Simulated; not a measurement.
Geometry (Å), basis def2-TZVP:
```xyz
3

In     0.00000     0.00000     0.00000
Cl     0.00000     0.00000     2.22421
Cl     0.00000     0.00000    -2.22421
```

Output of a run of the program:

```
WARN dft: RAYON_NUM_THREADS=1 ignored (pool sized by the plan → 1); use --threads N
Functional definition: PBE
integrals: 0.05 GiB planned
900 factors; their error is unknown
mean field: 0.33 GiB planned
mean field evaluation 1: about -30197.4088 eV, gradient 5.2e1 eV
mean field evaluation 2: about -30163.6274 eV, gradient 1.2e2 eV
mean field evaluation 4: about -30203.9974 eV, gradient 7.3e0 eV
mean field evaluation 8: about -30204.1245 eV, gradient 5.6e-2 eV
mean field evaluation 16: about -30204.1245 eV, gradient 2.7e-6 eV
mean field -30204.12447655 eV, -1109.9811014222 hartree, gradient 2.7e-6 eV, S^2 0.000000; 0 other end points of the search recorded, 0 dependent functions left out
the calculation of the forces begins
reference -30204.12451260 eV, -1109.9811027471 hartree; 27, 27 occupied and 97, 97 virtual orbitals, 900 factors
relax step   1: F+E_penalty+E_count = -30204.12447655 eV  Δ(F+E_penalty+E_count) = +0.000e0 eV  max|allowed force component| = 5.555e-3 eV/Å  Δτ_max = 0.0000 Å  (28 SCF iters, accepted)
these checks for a lower state are left out or cut short: starts, cluster_reference, orbital_swaps, neighbouring_geometries, increment
integrals: 0.05 GiB planned
900 factors; their error is unknown
mean field: 0.33 GiB planned
mean field -30204.12447834 eV, -1109.9811014882 hartree, gradient 1.2e-5 eV, S^2 0.000000; 0 other end points of the search recorded, 0 dependent functions left out
the calculation of the forces begins
reference -30204.12451439 eV, -1109.9811028131 hartree; 27, 27 occupied and 97, 97 virtual orbitals, 900 factors
relax step   2: F+E_penalty+E_count = -30204.12447834 eV  Δ(F+E_penalty+E_count) = -1.797e-6 eV  max|allowed force component| = 1.658e-4 eV/Å  Δτ_max = 0.0003 Å  (19 SCF iters, accepted)
integrals: 0.05 GiB planned
900 factors; their error is unknown
mean field: 0.33 GiB planned
mean field evaluation 32: about -30204.1245 eV, gradient 1.5e-2 eV
mean field -30204.12447834 eV, -1109.9811014882 hartree, gradient 1.2e-5 eV, S^2 0.000000; 1 other end points of the search recorded, 0 dependent functions left out
the calculation of the forces begins
reference -30204.12451439 eV, -1109.9811028131 hartree; 27, 27 occupied and 97, 97 virtual orbitals, 900 factors
Total energy: -30204.12451439 eV, -1109.9811028131 hartree
Atom 0 at    -0.000000    -0.000000     0.000000 Å, force    -0.000000    -0.000000     0.000000 eV/Å
Atom 1 at     0.000000     0.000000     2.223874 Å, force     0.000000     0.000000     0.000166 eV/Å
Atom 2 at     0.000000     0.000000    -2.223874 Å, force     0.000000     0.000000    -0.000166 eV/Å
Dipole moment:    -0.000000    -0.000000    -0.000000 e Å
```

Q: Write an input that produces this run.

A: Several could match; the one computed here: 
Input:
```yaml
crystal:
  periodic: [false, false, false]
  atoms:
    - {symbol: In, position_ang: [0.00000000, 0.00000000, 0.00000000]}
    - {symbol: Cl, position_ang: [0.00000000, 0.00000000, 2.22420773]}
    - {symbol: Cl, position_ang: [-0.00000000, -0.00000000, -2.22420773]}
basis:
  gaussian:
    orbitals: def2-TZVP
hamiltonian:
  xc: {name: PBE}
total_charge: 1
relax: {f_tol: 0.003, max_steps: 100}
```
